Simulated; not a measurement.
Md XL, configuration [Kr] 4d10 4f14 5s2 (the NIST ground configuration). Method: Dirac Kohn-Sham, BLYP, spin-unpolarised, spherical densities, finite nucleus; Fermi nuclear charge, rms radius 5.89 fm (estimated from 0.836 A^(1/3) + 0.57 fm); computed with a radial shooting solver on a logarithmic mesh with Libxc functionals.

Normalised radial functions P(r) = r R(r) (large component), r in bohr:

r          4f5/2    5s1/2
0.001227  0.0000   0.2589
0.001406  0.0000   0.2770
0.001598  0.0000   0.2942
0.001816  0.0000   0.3110
0.002064  0.0000   0.3273
0.002346  0.0000   0.3425
0.002688  0.0000   0.3567
0.003055  0.0000   0.3676
0.003472  0.0000   0.3753
0.003946  0.0000   0.3787
0.004521  0.0001   0.3764
0.005138  0.0001   0.3674
0.005839  0.0001   0.3504
0.006637  0.0002   0.3241
0.007543  0.0003   0.2871
0.008642  0.0005   0.2348
0.009822  0.0008   0.1727
0.01116   0.0012   0.0978
0.01269   0.0019   0.0110
0.01442   0.0029  -0.0860
0.01652   0.0047  -0.1962
0.01878   0.0072  -0.3010
0.02134   0.0110  -0.3994
0.02426   0.0166  -0.4819
0.02757   0.0251  -0.5374
0.03158   0.0385  -0.5536
0.0359    0.0571  -0.5170
0.0408    0.0838  -0.4221
0.04637   0.1214  -0.2670
0.0527    0.1735  -0.0587
0.06038   0.2492   0.1999
0.06862   0.3442   0.4454
0.07799   0.4664   0.6499
0.08864   0.6183   0.7661
0.1007    0.8003   0.7513
0.1154    1.0225   0.5651
0.1312    1.2495   0.2374
0.1491    1.4786  -0.1885
0.1695    1.6893  -0.6248
0.1926    1.8578  -0.9599
0.2207    1.9633  -1.0859
0.2508    1.9732  -0.9180
0.285     1.8871  -0.4762
0.324     1.7096   0.1556
0.3712    1.4419   0.8728
0.4218    1.1468   1.4195
0.4794    0.8458   1.7127
0.5449    0.5722   1.7071
0.6193    0.3507   1.4510
0.7096    0.1840   1.0344
0.8064    0.0876   0.6417
0.9166    0.0360   0.3385
1.042     0.0125   0.1502
1.184     0.0036   0.0549
1.356     0.0007   0.0146
1.542     0.0001   0.0032
1.752     0.0000   0.0005

4f5/2: eigenvalue -1868.5 eV, 0 radial nodes, <r> = 0.285 bohr, 90 % of the charge inside 0.433 bohr. 5s1/2: eigenvalue -1612.0 eV, 4 radial nodes at r = 0.0129, 0.0544, 0.141, 0.315 bohr, <r> = 0.511 bohr, 90 % of the charge inside 0.712 bohr.

Timing: the run behind this took 0.12 s of wall time on one thread (processor not recorded).
